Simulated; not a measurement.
Po IV, configuration [Xe] 4f14 5d9 6s1.5 6p2.5 (fractional occupations, a model configuration).

Calculated with a radial shooting solver on a logarithmic mesh with Libxc functionals: Dirac Kohn-Sham, PBE, spin-unpolarised, spherical densities, point nucleus; open shells fill j = l - 1/2 first.

Energy parts (Ry):
| part | energy |
|---|---|
| total | -44489.1311 |
| kinetic | 52297.0565 |
| electron-nucleus | -112813.3333 |
| Hartree | 16838.8373 |
| exchange-correlation | -811.6915 |

Orbitals (lengths in bohr, moments of r in powers of bohr; r(90%) holds 90 % of the orbital's charge):
orbital	occ.	eigenvalue (Ry)	<1/r>	<r>	<r^2>	r(90%)
1s1/2	2	-6846.450	105.4	0.01553	0.0003352	0.0285
2s1/2	2	-1236.670	26.16	0.06464	0.005014	0.102
2p1/2	2	-1188.603	26.08	0.05291	0.003516	0.0887
2p3/2	4	-1008.015	20.52	0.06208	0.004695	0.101
3s1/2	2	-302.1036	9.581	0.1681	0.03246	0.248
3p1/2	2	-280.4102	9.484	0.1587	0.02944	0.239
3p3/2	4	-239.8337	8.026	0.1754	0.03573	0.263
3d3/2	4	-204.5074	7.927	0.1521	0.02715	0.237
3d5/2	6	-195.9419	7.608	0.1571	0.02885	0.243
4s1/2	2	-72.28557	4.078	0.3698	0.1545	0.530
4p1/2	2	-62.81666	3.966	0.3704	0.1562	0.538
4p3/2	4	-52.74863	3.462	0.4052	0.1866	0.587
4d3/2	4	-37.40450	3.269	0.4078	0.1920	0.607
4d5/2	6	-35.52624	3.158	0.4188	0.2023	0.623
4f5/2	6	-15.57039	2.837	0.4258	0.2158	0.672
4f7/2	8	-15.13061	2.795	0.4318	0.2218	0.681
5s1/2	2	-15.18945	1.725	0.8077	0.7302	1.15
5p1/2	2	-11.84627	1.607	0.8556	0.8237	1.23
5p3/2	4	-9.82696	1.424	0.9405	0.9950	1.35
5d3/2	4	-5.07629	1.169	1.124	1.446	1.66
5d5/2	5	-4.80957	1.129	1.159	1.538	1.72
6s1/2	1.5	-3.38427	0.6896	1.887	3.972	2.69
6p1/2	2	-2.54608	0.5997	2.146	5.155	3.08
6p3/2	0.5	-2.25426	0.5396	2.357	6.208	3.38

The highest occupied level is 6p3/2 at -30.671 eV. The density falls to 0.001 e/bohr^3 at r = 3.77 bohr. Summed over all electrons, <r^2> = 46.94 bohr^2, which gives a Langevin (diamagnetic) susceptibility term of -37.2 x 10^-6 cm^3/mol.

Time and hardware: the calculation behind this took 0.21 s of wall time on one thread (processor not recorded).
